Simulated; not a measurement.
Reaction (cleavage of the B–As bond): `B[AsH2]` + `N=C(O)Cl` → `BOC(=N)Cl` + arsine

Computed with an electronic-structure code on PBE0-D4/def2-TZVP structures; ΔE is electronic, products minus reactants. CCSD(T)/CBS is the MP2 limit (def2-TZVPP, def2-QZVPP) plus CCSD(T) − MP2 in def2-TZVPP, frozen cores. Functionals use def2-TZVPP. HSE06 is defined as in plane-wave codes. For As outer-core shells are correlated without core-valence functions, which leaves a few kJ/mol of doubt a bond. Scalar relativity is left out up to krypton. Each species was taken in one conformer, which may not be the lowest.

```tsv
level	ΔE (kJ/mol)	difference from CCSD(T)/CBS
LDA (SPW92)	-73.6	3.3
PBE0-D4	-70.2	6.7
HSE06-D4	-69.9	7.0
CAM-B3LYP-D4	-87.8	-10.9
PBE-QIDH	-72.1	4.8
revPBE	-65.7	11.2
RPA@PBE/def2-TZVPP	-83.1	-6.2
CCSD(T)/def2-SVP	-97.2	-20.3
MP2/def2-QZVPP	-75.3	1.6
SCS-MP2/def2-QZVPP	-80.6	-3.7
CCSD(T)/CBS	-76.9	0
```

**Question.** What do rigid-rotor, harmonic-oscillator terms from PBE0-D4/def2-TZVP frequencies (298.15 K, 1 bar) make of the CCSD(T)/CBS value? (Best estimate.)

**Answer.** The program gave: ΔZPE = -7.2 kJ/mol, ΔH = -83.0 kJ/mol, ΔS = -10 J/(mol·K), ΔG = -80.0 kJ/mol.

Largest T1 diagnostic among the species: 0.014.

Leaving LDA and LC-ωPBE aside and taking each functional with its dispersion term where it has one, the values, not all of them listed here, spread over 18.5 kJ/mol, from CAM-B3LYP-D4 to PBE-D4. LDA lies −5.5 kJ/mol from PBE without D4. From BLYP to BHLYP (50 % exact exchange), in def2-TZVPP and without D4, ΔE moves by −3.2 kJ/mol. At CCSD(T), def2-SVP lies −20.3 kJ/mol from the extrapolated value and def2-TZVPP −3.1 kJ/mol.

CCSD(T)/CBS has its own doubt, a few kJ/mol and more with outer-core shells, so smaller differences from it don't rank the levels.

Wall-clock times of runs on species here (4 to 8 atoms): CCSD(T)/def2-SVP single point (4 runs), 0.25 to 7.5 s each; PBE0-D4/def2-TZVPP single point (4 runs), 0.35 to 6 s each; CAM-B3LYP-D4/def2-TZVPP single point (4 runs), 0.4 to 7 s each; MP2/def2-QZVPP single point (3 runs), 8 to 36 s each; CCSD(T)/def2-TZVPP single point (4 runs), 0.95 s to 3.1 min each; CCSD(T)/def2-QZVPP single point, 2.5 min. They ran on 2 threads of various Arm Neoverse processors (where recorded). Some hosts were shared with other jobs. The program was a development build.
